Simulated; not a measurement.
The structure below was handed to an optimiser as a first guess. [CH2F]+, start shape: trigonal planar.

```xyz
4

C      0.0321     0.0555     0.0000
H      1.0876     0.0555     0.0000
H     -0.4957     0.9697     0.0000
F     -0.6240    -1.0807     0.0000
```
Charge +1, spin multiplicity 1.

Question: Does this structure survive relaxation with frozen-core MP2/def2-TZVP, restricted as run, and what comes out?

Answer: After 6 energy evaluations the energy has fallen by 7.02 kcal/mol and the intended bonds are there, in a shape that is trigonal planar. The end point (C2v): minimum.

Final distances C1–H2 1.092 Å, C1–H3 1.092 Å, C1–F4 1.230 Å; angles at C1 117, 117, 126°.

Bonds are judged by distance (1.2 times the sum of covalent radii, 1.32 for bridging hydrogen, 1.5 where pieces are held stiffly; atoms across a flat four-ring of two O, N, S or halogen bridges, and doubly bridged s-block atoms, are not joined).
